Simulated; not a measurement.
The numbers below are computed, except where a source is named.
Kinetic energies: the exact non-interacting value of the Kohn-Sham orbitals and orbital-free approximations, as 100 (|E| - |E exact|)/|E exact|, negative where the magnitude is too small. Species: Rn3+ [Hg] 6p3; Yb2+ [Xe] 4f14; In3+ [Kr] 4d10; Ag+ [Kr] 4d10; La6+ [Kr] 4d10 5s2 5p3. Level of theory: non-relativistic Kohn-Sham, LDA (Slater exchange, Perdew-Wang correlation), spin-polarised, spherical densities, point nucleus (a radial shooting solver on a logarithmic mesh with Libxc functionals). Every spin shell is full or empty, so the densities are truly spherical. Functionals are evaluated on that one density, not self-consistently.

[
 {"functional": "exact (hartree)", "Rn3+": "21852.5", "Yb2+": "13382.2", "In3+": "5732.10", "Ag+": "5191.56", "La6+": "8205.56"},
 {"functional": "Thomas-Fermi", "Rn3+": "-4.50", "Yb2+": "-4.89", "In3+": "-5.32", "Ag+": "-5.39", "La6+": "-5.14"},
 {"functional": "von Weizsacker", "Rn3+": "-65.47", "Yb2+": "-62.94", "In3+": "-58.19", "Ag+": "-57.64", "La6+": "-60.15"},
 {"functional": "TF + vW", "Rn3+": "+30.03", "Yb2+": "+32.16", "In3+": "+36.48", "Ag+": "+36.97", "La6+": "+34.71"},
 {"functional": "TF + vW/9", "Rn3+": "-0.66", "Yb2+": "-0.78", "In3+": "-0.68", "Ag+": "-0.68", "La6+": "-0.71"},
 {"functional": "LC94", "Rn3+": "+0.03", "Yb2+": "-0.06", "In3+": "+0.07", "Ag+": "+0.07", "La6+": "+0.02"},
 {"functional": "revAPBEK", "Rn3+": "+0.19", "Yb2+": "+0.12", "In3+": "+0.30", "Ag+": "+0.31", "La6+": "+0.23"},
 {"functional": "Perdew 92", "Rn3+": "-0.65", "Yb2+": "-0.77", "In3+": "-0.67", "Ag+": "-0.67", "La6+": "-0.71"},
 {"functional": "Pearson", "Rn3+": "-0.81", "Yb2+": "-0.95", "In3+": "-0.93", "Ag+": "-0.94", "La6+": "-0.93"},
 {"functional": "LKT", "Rn3+": "+15.48", "Yb2+": "+16.68", "In3+": "+19.32", "Ag+": "+19.61", "La6+": "+18.23"}
]

Run times: 5 timed runs behind this took 0.28 to 0.43 s of wall time each (median 0.31 s), on one thread of Arm Neoverse N1. The hosts were shared with other jobs, which can slow a run.
